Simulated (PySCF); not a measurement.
A geometry optimisation, step by step.

CH6BO2P.
SMILES with atom numbers: `[CH3:1][O:2][B:3]([OH:4])[PH2:5]` (hydrogens: H6, H7, H8 on C1; H9 on O4; H10, H11 on P5)

Computed by this run: PBE0-D3(BJ)/def2-SVP geometry optimisation, gas phase in PySCF 2.14.0; density fitting, grid level 1; the optimiser is geomeTRIC in internal coordinates, started from a GFN2-xTB structure with every atom displaced at random (about 0.01 Å). 8 of its 16 geometries are shown. The frame can shift and turn from step to step; on so coarse a grid that alone can change the energy by a few meV, and forces under 0.02 eV/Å are noise.

Step 0: E = -15178.9527 eV, largest atomic force 2.689 eV/Å
```
atom  x, y, z in Å  |  force x, y, z in eV/Å
C1      1.700    0.216    0.321   -1.129   1.853  -0.613
O2      0.477    0.923    0.046    0.997  -0.488   0.200
B3     -0.756    0.354   -0.028    1.963  -0.811   0.273
O4     -1.775    1.142   -0.241   -2.541   0.808  -0.352
P5     -1.111   -1.532    0.244    0.337   0.227   1.702
H6      1.502   -0.828    0.440    0.042  -1.171   0.161
H7      2.124    0.643    1.234    0.188  -0.084   0.204
H8      2.387    0.410   -0.518    0.056  -0.208   0.083
H9     -1.632    2.085   -0.299    0.412   0.354   0.017
H10    -0.508   -1.961   -0.904    0.746  -0.487  -1.243
H11    -2.369   -1.479   -0.311   -1.069   0.008  -0.430
```

Step 2: E = -15179.1620 eV, largest atomic force 0.422 eV/Å
```
atom  x, y, z in Å  |  force x, y, z in eV/Å
C1      1.631    0.213    0.534    0.018  -0.074  -0.016
O2      0.518    0.906    0.040    0.115  -0.122   0.104
B3     -0.714    0.367   -0.144   -0.210   0.325  -0.169
O4     -1.718    1.227   -0.477    0.062  -0.241   0.067
P5     -1.131   -1.522    0.111    0.018   0.036  -0.027
H6      1.446   -0.872    0.633   -0.018   0.049  -0.006
H7      1.902    0.602    1.529    0.006   0.009  -0.007
H8      2.491    0.358   -0.139   -0.028   0.012  -0.006
H9     -1.394    2.137   -0.495    0.018  -0.013   0.003
H10    -0.382   -1.968   -1.025   -0.012   0.015   0.064
H11    -2.376   -1.468   -0.581    0.031   0.003  -0.007
```

Step 4: E = -15179.1702 eV, largest atomic force 0.067 eV/Å
```
atom  x, y, z in Å  |  force x, y, z in eV/Å
C1      1.624    0.194    0.524   -0.010   0.040  -0.028
O2      0.511    0.914    0.070   -0.002   0.021   0.023
B3     -0.725    0.391   -0.137    0.023  -0.049  -0.013
O4     -1.726    1.236   -0.487   -0.007   0.065   0.016
P5     -1.146   -1.492    0.137   -0.024   0.032   0.030
H6      1.427   -0.889    0.586    0.005  -0.033   0.011
H7      1.915    0.548    1.526    0.006   0.004  -0.001
H8      2.469    0.359   -0.161    0.010  -0.020   0.004
H9     -1.410    2.149   -0.509   -0.017  -0.023  -0.006
H10    -0.325   -1.964   -0.930    0.028  -0.029  -0.015
H11    -2.341   -1.466   -0.634   -0.012  -0.009  -0.022
```

Step 6: E = -15179.1744 eV, largest atomic force 0.095 eV/Å
```
atom  x, y, z in Å  |  force x, y, z in eV/Å
C1      1.616    0.181    0.518    0.013  -0.036   0.007
O2      0.506    0.914    0.081   -0.002  -0.019   0.011
B3     -0.735    0.405   -0.137    0.057   0.012   0.018
O4     -1.725    1.269   -0.468   -0.082  -0.040  -0.027
P5     -1.188   -1.472    0.133   -0.009   0.005  -0.052
H6      1.397   -0.895    0.627   -0.004   0.031   0.008
H7      1.952    0.563    1.495   -0.001   0.004  -0.006
H8      2.442    0.297   -0.200    0.004  -0.003  -0.009
H9     -1.402    2.179   -0.483    0.025   0.015   0.006
H10    -0.278   -1.995   -0.837   -0.021   0.023   0.031
H11    -2.311   -1.469   -0.744    0.020   0.008   0.014
```

Step 9: E = -15179.1795 eV, largest atomic force 0.079 eV/Å
```
atom  x, y, z in Å  |  force x, y, z in eV/Å
C1      1.603    0.155    0.538    0.009  -0.006  -0.026
O2      0.506    0.906    0.096   -0.021   0.043   0.063
B3     -0.740    0.417   -0.133   -0.042  -0.001  -0.057
O4     -1.725    1.294   -0.455    0.064   0.013   0.004
P5     -1.237   -1.450    0.083    0.017  -0.023   0.044
H6      1.321   -0.870    0.832   -0.008  -0.012   0.013
H7      2.054    0.650    1.411    0.004   0.006  -0.004
H8      2.364    0.094   -0.257   -0.006  -0.009   0.004
H9     -1.393    2.201   -0.445   -0.010  -0.005  -0.010
H10    -0.229   -1.988   -0.771    0.009  -0.006  -0.025
H11    -2.251   -1.431   -0.914   -0.017   0.002  -0.006
```

Step 11: E = -15179.1847 eV, largest atomic force 0.277 eV/Å
```
atom  x, y, z in Å  |  force x, y, z in eV/Å
C1      1.556    0.095    0.611   -0.011   0.078  -0.091
O2      0.501    0.907    0.167    0.048   0.074   0.124
B3     -0.736    0.445   -0.138   -0.221  -0.046  -0.161
O4     -1.700    1.339   -0.485    0.204   0.105   0.063
P5     -1.273   -1.419   -0.035    0.018   0.025   0.149
H6      1.203   -0.707    1.277   -0.005  -0.077   0.036
H7      2.264    0.722    1.170    0.020  -0.003   0.002
H8      2.090   -0.357   -0.242   -0.006  -0.018   0.032
H9     -1.354    2.241   -0.431   -0.063  -0.052  -0.029
H10    -0.152   -1.938   -0.740    0.066  -0.061  -0.075
H11    -2.125   -1.350   -1.169   -0.052  -0.024  -0.051
```

Step 13: E = -15179.1945 eV, largest atomic force 0.067 eV/Å
```
atom  x, y, z in Å  |  force x, y, z in eV/Å
C1      1.545    0.088    0.642   -0.027   0.024  -0.013
O2      0.499    0.921    0.215    0.019  -0.064   0.002
B3     -0.723    0.455   -0.159    0.006   0.025   0.027
O4     -1.660    1.357   -0.544   -0.012  -0.009  -0.014
P5     -1.235   -1.417   -0.033    0.019   0.022  -0.049
H6      1.181   -0.734    1.283    0.004   0.003   0.014
H7      2.259    0.690    1.222   -0.013   0.001   0.001
H8      2.079   -0.350   -0.217    0.011  -0.006  -0.008
H9     -1.316    2.257   -0.489    0.004   0.005   0.006
H10    -0.170   -1.918   -0.844   -0.013   0.003   0.018
H11    -2.186   -1.370   -1.092    0.001  -0.003   0.018
```

Step 15: E = -15179.1948 eV, largest atomic force under 0.02 eV/Å
```
atom  x, y, z in Å  |  force x, y, z in eV/Å
C1      1.541    0.079    0.652   -0.001   0.000   0.006
O2      0.503    0.914    0.215    0.000  -0.007  -0.004
B3     -0.721    0.459   -0.164   -0.002   0.004   0.001
O4     -1.652    1.366   -0.548   -0.001  -0.001  -0.002
P5     -1.239   -1.411   -0.051    0.002   0.001  -0.003
H6      1.176   -0.710    1.333   -0.001   0.000  -0.004
H7      2.276    0.691    1.194    0.001  -0.001   0.001
H8      2.052   -0.402   -0.199    0.000   0.000   0.002
H9     -1.307    2.266   -0.482    0.003   0.002   0.001
H10    -0.170   -1.915   -0.853   -0.003   0.002   0.002
H11    -2.186   -1.361   -1.112    0.000   0.001   0.000
```

**Question.** Summarise the path.

**Answer.** The energy falls by 23.36 kJ/mol from step 0 to step 15; nine tenths of that is first reached at step 5. It falls at every step. The largest force goes from 2.689 to under 0.02 eV/Å. Among the bonds P5–H10 changes most, from 1.366 to 1.428 Å; the atoms move by 0.392 Å rms after alignment.

**Question.** Follow the three bonds and two angles with the largest change from start to end.

**Answer.** 
```csv
step,E above end (kJ/mol),largest force (eV/Å),P5–H10 (Å),B3–O4 (Å),P5–H11 (Å),B3–O4–H9 (°),O2–C1–H8 (°)
0,23.36,2.689,1.366,1.306,1.376,119.3,107.3
1,5.82,0.910,1.447,1.376,1.433,110.9,110.1
2,3.16,0.422,1.431,1.363,1.425,110.7,109.8
3,2.95,0.293,1.423,1.355,1.421,110.3,109.4
4,2.38,0.067,1.427,1.355,1.423,110.7,109.3
5,2.22,0.044,1.429,1.356,1.424,110.9,109.5
6,1.97,0.095,1.430,1.355,1.425,111.1,109.7
7,1.82,0.070,1.429,1.356,1.424,111.1,109.8
8,1.65,0.052,1.428,1.357,1.423,110.9,109.9
9,1.48,0.079,1.426,1.358,1.423,110.7,110.1
10,1.16,0.228,1.423,1.360,1.421,110.3,110.6
11,0.97,0.277,1.422,1.359,1.420,110.2,110.9
12,0.40,0.159,1.425,1.358,1.422,110.5,111.0
13,0.03,0.067,1.429,1.356,1.424,111.0,111.1
14,0.01,0.043,1.428,1.356,1.424,111.0,111.3
15,0.00,under 0.02,1.428,1.356,1.423,111.0,111.2
```

The cost below is that of the whole optimisation. The run took 55 s wall on one thread, Arm Neoverse V1 (aarch64), shared host with 32 logical CPUs at a one-minute load of 18, and the process peaked at 0.43 GiB of memory.
